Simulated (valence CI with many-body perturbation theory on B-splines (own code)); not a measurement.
The numbers below are computed, except where a source is named.
**Level structure of Cn³⁰⁺**

Method: configuration interaction combined with many-body perturbation theory (CI+MBPT): four valence electrons over a frozen Dirac-Fock core [Xe] 4f14 5d10, radial functions for each j: 7 s, 7 p, 7 d, 7 f, 4 g, 2 h, with the one-electron correlation potential Σ1 (screened to all orders), the two-electron term Σ2, the three-electron term Σ3, Breit, model QED; selected single and double excitations, second order for the rest, scaled by the run's own slope (own B-spline code, finite nucleus).

The last digits are not significant, and no measured levels were compared; by estimate large intervals hold to a few tenths of a per cent, small ones and those within an open d or f shell to about a per cent. The start configuration was taken from a lighter ion of the sequence.

Levels 1 to 45 of 193, with energies above the lowest level, (5f5/2^4) J=4. "Leading %" is the weight of the configuration and term that name the level; weights of strongly mixed levels are sums over their largest components and can fall short. In the jj column 3d3/2^4 stands for four electrons in 3d with j = 3/2.

```
No.  Configuration  Term  J  E (cm⁻¹)  Leading %               Leading jj  Second component
  1            5f4    5I  4       0.0         43           5f5/2^4 (93 %)       37 % 5f4 3H
  2            5f4    3F  2     20491         37           5f5/2^4 (97 %)       17 % 5f4 3D
  3            5f4    5I  5     54175         72     5f5/2^3 5f7/2 (95 %)       23 % 5f4 3H
  4         5f3.6s   5I°  4     61169         66        5f5/2^3 6s (94 %)   28 % 5f3.6s 3H°
  5            5f4    3P  0     63869         57           5f5/2^4 (95 %)       31 % 5f4 5D
  6            5f4    5I  4     67043         33     5f5/2^3 5f7/2 (91 %)       21 % 5f4 3G
  7            5f4    5F  1     70349         62     5f5/2^3 5f7/2 (98 %)       32 % 5f4 3D
  8            5f4    3K  6     73278         40     5f5/2^3 5f7/2 (88 %)       35 % 5f4 5I
  9         5f3.6s   5I°  5     73766         34        5f5/2^3 6s (94 %)   25 % 5f3.6s 3I°
 10            5f4    3G  3     77241         42     5f5/2^3 5f7/2 (98 %)       27 % 5f4 5F
 11            5f4    3L  7     77939         36     5f5/2^3 5f7/2 (94 %)       35 % 5f4 3K
 12            5f4    5G  2     78081         41     5f5/2^3 5f7/2 (98 %)       15 % 5f4 3D
 13            5f4    5G  3     80291         41     5f5/2^3 5f7/2 (98 %)       29 % 5f4 3F
 14            5f4    3M  8     81023         32     5f5/2^3 5f7/2 (97 %)       25 % 5f4 1L
 15            5f4    3P  2     86229         30     5f5/2^3 5f7/2 (93 %)       23 % 5f4 5S
 16         5f3.6s   5F°  1     91018         43        5f5/2^3 6s (94 %)   41 % 5f3.6s 3D°
 17            5f4    3G  5     94522         25     5f5/2^3 5f7/2 (93 %)       23 % 5f4 3I
 18         5f3.6s   3D°  2     96265         30        5f5/2^3 6s (94 %)   23 % 5f3.6s 5F°
 19            5f4    3F  4    105320         26     5f5/2^3 5f7/2 (89 %)       21 % 5f4 1G
 20         5f3.6s   5G°  2    107440         53        5f5/2^3 6s (92 %)   31 % 5f3.6s 3F°
 21            5f4    5D  1    113660         63     5f5/2^3 5f7/2 (96 %)       36 % 5f4 3P
 22         5f3.6s   5G°  3    115090         26        5f5/2^3 6s (90 %)   22 % 5f3.6s 3F°
 23            5f4    5G  4    121100         25     5f5/2^3 5f7/2 (77 %)       17 % 5f4 3H
 24            5f4    5I  6    121370         53   5f5/2^2 5f7/2^2 (86 %)       29 % 5f4 3K
 25            5f4    3H  6    126600         31     5f5/2^3 5f7/2 (84 %)       24 % 5f4 3K
 26         5f3.6s   5I°  6    128260         72  5f5/2^2 5f7/2 6s (95 %)   13 % 5f3.6s 3I°
 27         5f3.6s   5I°  5    130500         56  5f5/2^2 5f7/2 6s (91 %)   17 % 5f3.6s 3I°
 28            5f4    3G  5    131070         26     5f5/2^3 5f7/2 (68 %)       25 % 5f4 5G
 29            5f4    5I  7    131680         51   5f5/2^2 5f7/2^2 (89 %)       35 % 5f4 3L
 30            5f4    5D  2    131850         40     5f5/2^3 5f7/2 (67 %)       13 % 5f4 3F
 31            5f4    5D  3    132470         28     5f5/2^3 5f7/2 (74 %)       23 % 5f4 3F
 32            5f4    3M  8    137290         39   5f5/2^2 5f7/2^2 (93 %)       32 % 5f4 5I
 33            5f4    3H  4    138020         28   5f5/2^2 5f7/2^2 (94 %)       19 % 5f4 5G
 34            5f4    3I  5    140990         20   5f5/2^2 5f7/2^2 (89 %)       16 % 5f4 3G
 35            5f4    5F  2    141430         53   5f5/2^2 5f7/2^2 (95 %)       31 % 5f4 1D
 36         5f3.6s   3G°  4    142790         33  5f5/2^2 5f7/2 6s (94 %)   20 % 5f3.6s 5I°
 37            5f4    3G  3    142940         46   5f5/2^2 5f7/2^2 (97 %)       27 % 5f4 5F
 38         5f3.6s   5F°  2    146590         42  5f5/2^2 5f7/2 6s (96 %)   27 % 5f3.6s 5S°
 39            5f4    3P  1    147060         62   5f5/2^2 5f7/2^2 (97 %)       24 % 5f4 5F
 40         5f3.6s   5F°  3    147490         50  5f5/2^2 5f7/2 6s (97 %)   21 % 5f3.6s 5G°
 41         5f3.6s   3I°  5    148800         42  5f5/2^2 5f7/2 6s (99 %)   27 % 5f3.6s 3G°
 42            5f4    5S  2    149180         34   5f5/2^2 5f7/2^2 (85 %)       25 % 5f4 1D
 43            5f4    3M  9    151830         72  5f5/2^2 5f7/2^2 (100 %)       28 % 5f4 3L
 44         5f3.6s   5I°  7    152340         43  5f5/2^2 5f7/2 6s (86 %)   36 % 5f3.6s 3K°
 45            5f4    3F  4    152620         43   5f5/2^2 5f7/2^2 (93 %)       18 % 5f4 5F
```

Where two levels of one J and parity lie close, their mixing, g and order are uncertain.

The ionisation energy to 5f3 4I°_9/2 of the next ion comes out as 835.26 eV. All 193 levels together are meant to be complete up to 341850 cm⁻¹.

The calculation behind this took 4.1 min on one thread of Intel Xeon at 2.3 GHz. The host was shared with other jobs, which can slow a run.
